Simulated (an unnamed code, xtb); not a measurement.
Species: tribromo(chloro)germane, sum formula GeBr3Cl (charge 0, singlet). SMILES: [Br][Ge]([Cl])([Br])[Br]

Atoms: Cl1, Ge2, Br3, Br4, Br5. Bonds: Cl1-Ge2, Ge2-Br3, Ge2-Br4, Ge2-Br5.

Optimised bond lengths (Å) and angles (degrees) at several levels: GFN1-xTB with xtb; GFN2-xTB with xtb; B3LYP-D3(BJ)/def2-TZVP with the unnamed code; PBE0/def2-TZVP with the unnamed code; wB97X-V/def2-TZVP with the unnamed code.

```
coordinate   GFN1-xTB  GFN2-xTB  B3LYP-D3(BJ)/def2-TZVP  PBE0/def2-TZVP  wB97X-V/def2-TZVP
-----------  --------  --------  ----------------------  --------------  -----------------
Cl1-Ge2         2.109     2.127                   2.144           2.126              2.119
Ge2-Br3         2.302     2.336                   2.298           2.278              2.268
Cl1-Ge2-Br3     109.0     110.4                   109.0           109.0              109.0
Br3-Ge2-Br4     109.9     108.6                   109.9           109.9              109.9
```
